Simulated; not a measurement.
Reaction (formal hydrolysis of the Si–S bond): `CN(C)[SiH2]S` + H₂O → `CN(C)[SiH2]O` + H₂S

Computed with an electronic-structure code on PBE0-D4/def2-TZVP structures; ΔE is electronic, products minus reactants. CCSD(T)/CBS adds triple-zeta CCSD(T) − MP2 to the extrapolated MP2 energy (def2 sets, frozen cores). This one scheme is used for every species. DFT in def2-TZVPP. B3LYP here is the variant with VWN-RPA as its local correlation; programs differ in this. One conformer a species, not always the lowest.

(1) Is it downhill or uphill in electronic energy at CCSD(T)/CBS, and by how much? (Best estimate.)

(2) What do these levels give: r2SCAN-D4, B3LYP-D4, ωB97X-V, B2PLYP, PBE, PBE0, B3LYP, HF/def2-TZVPP, SCS-MP2/def2-TZVPP, CCSD(T)/def2-TZVPP, MP2/def2-QZVPP, MP2/CBS(def2)? (Estimate.)

Largest T1 diagnostic among the species: 0.011.

## Answers

(1) The program gave: Downhill: ΔE = -34.3 kJ/mol.

(2) Computed: r2SCAN-D4 -35.4, B3LYP-D4 -38.6, ωB97X-V -39.2, B2PLYP -43.0, PBE -30.1, PBE0 -31.8, B3LYP -45.0, HF/def2-TZVPP -53.8, SCS-MP2/def2-TZVPP -41.4, CCSD(T)/def2-TZVPP -39.3, MP2/def2-QZVPP -33.1, MP2/CBS(def2) -30.7 kJ/mol.

The D4 term adds +6.4 kJ/mol with B3LYP and +3.7 kJ/mol with PBE0; it sums over pairs of atoms, weighted by their polarisabilities, and B3LYP, whose exchange is more repulsive, gets the larger term. In def2-TZVPP, CCSD(T) changes the Hartree–Fock value by +14.5 kJ/mol (the triples alone add +3.0 kJ/mol) and MP2 changes it by +18.1 kJ/mol.

Wall times of runs on species here (3 to 14 atoms): PBE0-D4/def2-TZVPP single point (4 runs), 0.2 to 4 s each; CCSD(T)/def2-TZVPP single point (4 runs), 0.3 s to 14 min each. They ran on 2 to 4 threads of AMD EPYC 7R13 or Arm Neoverse V2 (where recorded). Some hosts were shared, so the times are rough. The program was a development build.
